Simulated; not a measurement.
Reactions of C$_{2}$H$_{6}$ClNSn (`C[N](C)[Sn][Cl]`).

Program: an electronic-structure code. Geometries: PBE0-D4/def2-TZVP. ΔE: electronic, gas phase. CCSD(T)/CBS adds triple-zeta CCSD(T) − MP2 to the extrapolated MP2 energy (def2 sets, frozen cores). This one scheme is used for every species, atoms too. No spin–orbit coupling; open shells (•) take unrestricted orbitals. Spin–orbit coupling would lower the free atoms: a little for C, Cl; strongly for Sn. def2 core potentials past Kr. For Sn outer-core shells are correlated without core-valence functions, so the limit isn't a true one: a few kJ/mol of doubt a bond, and 10 to 20 or more in all where bonds break to atoms. Each species was taken in one conformer, which may not be the lowest.

| reaction | HF/CBS(def2) (kJ/mol) |
| --- | --- |
| `C[N](C)[Sn][Cl]` + `CNC` → `C[N](C)[Sn][N](C)C` + HCl | 153 |
| `C[N](C)[Sn][Cl]` + `O[SiH3]` → `[SiH3][O][Sn][Cl]` + `CNC` | -63 |
| `C[N](C)[Sn][Cl]` + HCl → `[Cl][Sn][Cl]` + `CNC` | -114 |
| `C[N](C)[Sn][Cl]` → 2 C• + Cl• + 6 H• + N• + Sn• | 2761 |
| `C[N](C)[Sn][Cl]` + CH₃SH → `C[S][Sn][Cl]` + `CNC` | -57 |
| `C[N](C)[Sn][Cl]` + H–F → `[F][Sn][Cl]` + `CNC` | -87 |
| `C[N](C)[Sn][Cl]` + H₂O → `C[N](C)[Sn][OH]` + HCl | 89 |
| `C[N](C)[Sn][Cl]` + H–F → `C[N](C)[Sn][F]` + HCl | 27 |
| `C[N](C)[Sn][Cl]` + H₂O → `[OH][Sn][Cl]` + `CNC` | -35 |

(1) Give the CCSD(T)/CBS values in the same order. (Estimate.)

Largest T1 diagnostic: 0.017, for `C[N](C)[Sn][F]`.

Answers

(1) The program gave: 117, -33, -71, 3915, -42, -41, 84, 33, -2 kJ/mol.

Wall times of runs on species here (2 to 19 atoms): PBE0-D4/def2-TZVP relaxation (15 runs), 0.65 to 57 s each on 2 to 4 threads, plus one NVIDIA H100 GPU for one of the runs; PBE0-D4/def2-TZVP vibrational analysis (13 runs), 0.8 s to 4.2 min each on 2 to 4 threads. They ran on various AMD EPYC, Arm Neoverse and Intel Xeon processors (where recorded). Some hosts and some GPUs were shared, and the program was a development build.
